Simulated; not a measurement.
Question: Species: Pu3+. Configuration: [Rn] 5f5. Calculated with a radial shooting solver on a logarithmic mesh with Libxc functionals: Dirac Kohn-Sham, BLYP, spin-unpolarised, spherical densities, finite nucleus; open shells fill j = l - 1/2 first; Fermi nuclear charge, rms radius 5.8948 fm.

Spin-orbit splittings of the eigenvalues, e(l+1/2) - e(l-1/2), with zeta = 2 splitting/(2l+1) and mean radii in bohr:

shell  occ.  splitting (eV)  zeta (eV)  <r> j=l-1/2  <r> j=l+1/2
2p        6            4262       2841      0.04413      0.05463
3p        6           987.4      658.3       0.1336       0.1525
3d       10           198.0      79.20       0.1313       0.1369
4p        6           260.3      173.5       0.3070       0.3440
4d       10           47.55      19.02       0.3398       0.3508
4f       14           12.62      3.607       0.3379       0.3433
5p        6           63.31      42.21       0.6638       0.7432
5d       10           9.435      3.774       0.8269       0.8548
5f        5               ?          ?        1.289        1.323
6p        6           10.57      7.050        1.559        1.784

Estimate the 5f splitting.

Answer: 1.125 eV (zeta = 0.3214 eV).

Run time: the run behind this took 0.14 s of wall time on one thread (processor not recorded).
